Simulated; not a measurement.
PBE against PBE0 for Al(OEt)3, multiplicity 1. Each level is taken at its own relaxed geometries (where no basis is named, def2-SVP; DFT functionals carry a dispersion term only where D3 is named).

The structure compared is the lowest at PBE0 among those that both levels reach and that pass the checks made (modes over 15 cm⁻¹, clear bonding, no singlet with degenerate open orbitals and, where defined, T1 under 0.022 for singlets or 0.03 for open shells and <S²> within 0.1 of the pure value). Its geometry at PBE0:

```xyz
25

Al     0.0662    -0.2247     0.0358
O     -1.3734    -0.5289     0.8710
C     -2.6772    -0.9003     0.5371
C     -3.3173     0.0535    -0.4529
H     -2.6946    -1.9270     0.1222
H     -3.2765    -0.9309     1.4653
H     -2.7488     0.0709    -1.3969
H     -4.3514    -0.2475    -0.6828
H     -3.3419     1.0760    -0.0439
O      0.1541    -0.5042    -1.6308
C      1.1020    -0.3112    -2.6378
C      1.5403     1.1359    -2.7531
H      1.9890    -0.9511    -2.4644
H      0.6619    -0.6445    -3.5952
H      2.0126     1.4734    -1.8163
H      2.2686     1.2665    -3.5688
H      0.6759     1.7866    -2.9595
O      1.4187     0.3608     0.8667
C      1.7506     0.6426     2.1932
C      1.5831    -0.5586     3.1033
H      2.8005     0.9867     2.2210
H      1.1386     1.4820     2.5765
H      2.2111    -1.3954     2.7588
H      1.8744    -0.3164     4.1374
H      0.5335    -0.8942     3.1140
```
Charge 0, spin multiplicity 1.

| quantity | PBE | PBE0 | PBE − PBE0 |
|---|---|---|---|
| CC[O][Al]([O]CC)[O]CC (C1) above CC[O][Al]([O]CC)[O]CC (C1) [another conformation, Al–O–C–C torsions 58/72/73° against 56/57°] (kcal/mol) | 1.4 | 1.5 | 0.0 |
| mean C–C bond (Å) | 1.526 | 1.516 | +0.009 |
| mean C–H bond (Å) | 1.112 | 1.103 | +0.009 |
| mean O–Al bond (Å) | 1.711 | 1.692 | +0.019 |
| mean O–C bond (Å) | 1.412 | 1.396 | +0.016 |
| highest mode (cm⁻¹) | 3060 | 3151 | -92 |
| harmonic zero-point energy (kcal/mol) | 129.12 | 133.61 | -4.49 |

Energy differences are electronic, without zero-point terms. The ab initio and DFT runs are restricted. Only some starts were tried; other isomers or loose complexes may lie lower. Modes are matched by rank, not by symmetry. 

PBE0 is itself an approximate functional, so these are differences between two approximations. Differences are taken before rounding.
Bonds are judged by distance (1.2 times the sum of covalent radii, 1.32 for bridging hydrogen, 1.5 where pieces are held stiffly; atoms across a flat four-ring of two O, N, S or halogen bridges, and doubly bridged s-block atoms, are not joined).
